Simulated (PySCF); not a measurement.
## A computed series M(NC)3

Computed with PySCF 2.14.0, PBE0, def2-SVP on the ligands, density fitting, scalar-relativistic core potentials, no spin-orbit coupling, vacuum. Each member is relaxed from one template within its symmetry. Distances are means of the shortest metal–ligand contacts, charges and spins Mulliken's; removal energies are rigid, with the ligand's formal charge and no counterpoise, so too large; for an anion taken off a cation in vacuum most of it is the attraction of opposite charges, and multiply charged cations can part far more cheaply with an electron moved from ligand to metal. lcecp potentials hold a fixed number of 4f electrons in the core, out of states, spins and gaps. Ligands: NC cyanide bound by N.

```tsv
metal	basis on the metal	point group	M–NC (Å)	charge on M (e)	removal of one NC (eV)	strongest infrared band, degenerate modes summed (cm⁻¹)	unstable modes (below −25 cm⁻¹)
Tb	lcecp-1-SVP with ECP54	D3h	2.210	1.39	8.98	2131	0 (lowest -9 cm⁻¹, within noise)
```

Question: Order these by the M–NC distance, lowest first.
A. La, lcecp-1-SVP with ECP46
B. Er, lcecp-1-SVP with ECP57
C. Sm, lcecp-1-SVP with ECP51
D. Lu, lcecp-1-SVP with ECP60
E. Pr, lcecp-1-SVP with ECP48

Answer: D (2.143), B (2.173), C (2.251), E (2.296), A (2.333).

Question: What else do they give?

Answer: 
| metal | basis on the metal | point group | M–NC (Å) | charge on M (e) | removal of one NC (eV) | strongest infrared band, degenerate modes summed (cm⁻¹) | unstable modes (below −25 cm⁻¹) |
| --- | --- | --- | --- | --- | --- | --- | --- |
| La | lcecp-1-SVP with ECP46 | D3h | 2.333 | 1.49 | 8.47 | – | 1 (soft) |
| Pr | lcecp-1-SVP with ECP48 | D3h | 2.296 | 1.46 | 8.60 | – | 1 (soft) |
| Sm | lcecp-1-SVP with ECP51 | D3h | 2.251 | 1.42 | 8.80 | 2129 | 0 (lowest -20 cm⁻¹, within noise) |
| Er | lcecp-1-SVP with ECP57 | D3h | 2.173 | 1.37 | 9.16 | 2133 | 0 |
| Lu | lcecp-1-SVP with ECP60 | D3h | 2.143 | 1.31 | 9.34 | 2137 | 0 |

From La to Lu the M–NC distance shrinks by 0.19 Å, the lanthanide contraction, and the energy to remove one NC rises by 0.86 eV.

Members with unstable modes aren't minima as they stand: saddle points kept by symmetry or, where the modes are soft, flat surfaces and noise. One start shape was tried for each, so a minimum needn't be the lowest isomer.

Run times: 24 timed runs behind this (inputs of 7 atoms) took 0.9 to 79 s of wall time each (median 22 s), on 2 threads of various Arm Neoverse processors. The hosts were shared with other jobs.
